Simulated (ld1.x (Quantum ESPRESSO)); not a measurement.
# Wu–Cohen RRKJ dataset for arsenic (As), scalar-relativistic all-electron reference.

```
Element                 : As (Z = 33)
Generator               : ld1.x (Quantum ESPRESSO) 7.5
Type                    : norm-conserving RRKJ (Kleinman–Bylander form)
Functional              : Wu–Cohen
Relativity              : scalar-relativistic
Frozen core             : [Ar]
Valence charge          : 15
Reference configuration : 3d10 4s2 4p3
Partial waves           : 4s (bound): rc 1.20 bohr; 3d (bound): rc 1.15 bohr; 4p (bound): rc 1.55 bohr
Local potential         : the p channel
Core correction         : none
rho0                    : 0.005
```

All-electron outer shells of the reference configuration (Wu–Cohen, scalar-relativistic, ld1.x):

| shell | level (eV) | outermost node (bohr) | outermost maximum (bohr) |
| --- | --- | --- | --- |
| 3s | -189.99 | 0.25 | 0.52 |
| 3p | -133.53 | 0.22 | 0.52 |
| 3d | -40.63 | – | 0.47 |
| 4s | -14.53 | 0.73 | 1.61 |
| 4p | -5.19 | 0.78 | 1.97 |

(1) Is a potential produced?

Answers

(1) No. ld1.x (Quantum ESPRESSO) 7.5 stopped with "compute_chi: n is too large": the Bessel-function wave could not be built (negative determinant in compute_phi), and the routine for χ then failed on it.

The run behind this lasted 0.65 s of wall time on one thread (processor not recorded).
